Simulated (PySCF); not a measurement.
Job file and geometry (Å, from GFN2-xTB) of an NMR shielding run on `InChI=1S/C5H11BF2Si/c1-5(6(7)8)3-2-4-9-5/h2-4,9H2,1H3/t5-/m0/s1`, PySCF 2.14.0, density-fitted response routines, GIAO PBE0/pcSseg-1 NMR shielding, non-relativistic, gas phase; density fitting, a coarse starting grid and PySCF grid level 2 are the driver's defaults:

```
$ OMP_NUM_THREADS=1 python probes_run.py task.json out

{"job": {"kind": "nmr", "xc": "PBE0", "basis": "pcSseg-1"}, "charge": 0, "multiplicity": 1}
C      1.529510    -1.078800     0.381068
C      0.740413     0.051445    -0.295964
B      1.639671     1.002434    -1.132290
F      2.911466     1.243737    -0.844526
F      1.182505     1.757130    -2.122868
C     -0.475795    -0.507857    -1.059865
C     -1.605943    -0.817029    -0.081217
C     -1.828651     0.424929     0.786264
Si    -0.093902     1.160170     1.068831
H      2.413371    -0.680959     0.873757
H      0.927983    -1.600443     1.122532
H      1.856505    -1.805694    -0.361849
H     -0.191414    -1.400772    -1.620913
H     -0.823796     0.239200    -1.776552
H     -1.324578    -1.660934     0.550253
H     -2.514553    -1.095483    -0.618211
H     -2.452591     1.138672     0.247131
H     -2.359482     0.176392     1.702592
H      0.506763     0.864420     2.372503
H     -0.042633     2.600122     0.806288
```

Question: Write the output of this run.

Answer: 
```
coarse grid: 17136 points
cycle   1  E = -710.5279215202  dE =  9.529e-01  |g| = 7.075e-01  |ddm| = 3.933e+00
cycle   2  E = -710.4695275546  dE =  5.839e-02  |g| = 9.426e-01  |ddm| = 1.050e+00
cycle   3  E = -710.6240185934  dE = -1.545e-01  |g| = 4.480e-02  |ddm| = 6.082e-01
cycle   4  E = -710.6243246727  dE = -3.061e-04  |g| = 2.429e-02  |ddm| = 6.388e-02
cycle   5  E = -710.6244494431  dE = -1.248e-04  |g| = 7.295e-03  |ddm| = 2.575e-02
cycle   6  E = -710.6244615772  dE = -1.213e-05  |g| = 1.715e-03  |ddm| = 8.722e-03
cycle   7  E = -710.6244622689  dE = -6.916e-07  |g| = 3.130e-04  |ddm| = 1.963e-03
final grid: 161480 points
cycle   8  E = -710.6861771895  dE = -7.305e-05  |g| = 8.884e-03  |ddm| = 3.248e-02
cycle   9  E = -710.6861653453  dE =  1.184e-05  |g| = 1.113e-02  |ddm| = 1.693e-02
cycle  10  E = -710.6861966241  dE = -3.128e-05  |g| = 8.571e-04  |ddm| = 1.012e-02
cycle  11  E = -710.6861967711  dE = -1.471e-07  |g| = 3.008e-04  |ddm| = 1.105e-03
cycle  12  E = -710.6861967874  dE = -1.622e-08  |g| = 8.083e-05  |ddm| = 2.388e-04
cycle  13  E = -710.6861967885  dE = -1.140e-09  |g| = 2.233e-05  |ddm| = 8.940e-05
cycle  14  E = -710.6861967886  dE = -9.823e-11  |g| = 4.623e-06  |ddm| = 2.230e-05
converged SCF energy = -710.6861967886

GIAO shielding tensors (ppm)
atom      isotropic    diamagn.    paramagn.     s11        s22        s33       span
  0 C      166.951     245.894     -78.943    143.855    168.786    188.211     44.356
  1 C      166.871     258.906     -92.034    150.371    168.325    181.918     31.546
  2 B       70.480     195.437    -124.956     34.623     78.696     98.122     63.499
  3 F      251.373     467.654    -216.281     79.097    294.951    380.072    300.975
  4 F      257.057     469.541    -212.484     92.972    297.168    381.030    288.058
  5 C      145.419     248.645    -103.226    120.640    153.751    161.866     41.226
  6 C      157.644     248.729     -91.084    130.051    169.567    173.315     43.264
  7 C      175.428     253.029     -77.601    155.772    171.752    198.760     42.988
  8 Si     358.734     881.389    -522.655    294.834    360.354    421.013    126.179
  9 H       30.136      30.284      -0.148     25.557     27.817     37.032     11.475
 10 H       30.560      30.977      -0.417     25.374     30.015     36.290     10.917
 11 H       30.729      30.261       0.468     26.011     27.522     38.652     12.641
 12 H       30.009      32.318      -2.309     24.981     28.360     36.686     11.705
 13 H       29.787      32.987      -3.200     24.192     29.318     35.851     11.660
 14 H       30.030      31.963      -1.933     25.517     28.405     36.170     10.653
 15 H       29.619      30.227      -0.608     23.866     27.344     37.647     13.781
 16 H       30.847      30.785       0.062     25.815     27.771     38.955     13.140
 17 H       30.559      29.781       0.778     25.614     27.170     38.894     13.279
 18 H       27.716      30.065      -2.349     23.979     25.768     33.401      9.422
 19 H       27.409      29.858      -2.449     23.684     25.571     32.973      9.289
```

Size and cost of the density-fitted run: 215 basis functions, 45 s wall time on 1 thread of an Arm Neoverse V1, shared host; peak memory 0.99 GiB.
